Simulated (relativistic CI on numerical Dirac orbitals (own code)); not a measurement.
## Radial parameters of Fl²⁺

Method of calculation: Dirac-Coulomb-Breit CI, orbitals from a KLI potential per configuration, model QED, valence Slater integrals scaled by 0.85, P86 correlation energy added to each configuration (own radial code, finite nucleus).

Slater integrals F^k, G^k are unscaled and averaged over j, outside the closed core [Rn] 5f14; ζ comes from projecting the Hamiltonian with its Breit term on Σ l·s of the shell.

- 6d10.7s.7p: G^1(7s,7p) = 41141, ζ(7p) = 33588 cm⁻¹; <r>(7s) = 2.081, <r^2>(7s) = 4.839, <r>(7p) = 2.878, <r^2>(7p) = 9.392 (bohr units).
- 6d10.7s.7d: G^2(7s,7d) = 4115.4, ζ(7d) = 937.35 cm⁻¹; <r>(7s) = 2.05, <r^2>(7s) = 4.691, <r>(7d) = 4.738, <r^2>(7d) = 25.03 (bohr units).
- 6d9.7s2.7p: ζ(6d) = 13093, F^2(6d,7p) = 31800, G^1(6d,7p) = 16800, G^3(6d,7p) = 13002, ζ(7p) = 37163 cm⁻¹; <r>(6d) = 1.506, <r^2>(6d) = 2.585, <r>(7p) = 2.822, <r^2>(7p) = 9.015 (bohr units).

In this model ζ of a weakly bound d, f or g electron outside closed shells comes out too small, for d by up to a factor of two or three and at times with the wrong sign; that of an outer p electron is too small as well.

For a near-neutral ion this model can misplace configurations by up to about 10,000 cm⁻¹ (more where the count of f electrons changes) and terms by 10 to 25 % of their spread. Rates follow the energies as ν³ (E1, M1) or ν⁵ (E2), so they and the lifetimes can be off by large factors. The fine structure of a lone outer electron comes out too small, for d and f at times inverted, and misplaced configurations move strength between like terms.

Averages of the first 10 configurations, taken without configuration mixing, which lowers the lowest level and can move excited configurations by several eV; other configurations of the list can lie among them:

```tsv
Configuration	Parity	States	Average energy above the lowest level (eV)
6d10.7s2	even	1	0.3
6d10.7s.7p	odd	12	13.4
6d10.7s.7d	even	20	23.6
6d9.7s2.7p	odd	60	16.7
6d9.7s2.6f	odd	140	31.0
6d10.7s.8s	even	4	21.5
6d10.7s.8p	odd	12	25.0
6d9.7s2.8s	even	20	25.7
6d10.7s.6f	odd	28	26.6
6d10.7s.9s	even	4	27.5
```

The calculation behind this took 2.9 s (wall time) on one thread of Arm Neoverse V2. The host was shared with other jobs, which can slow a run.
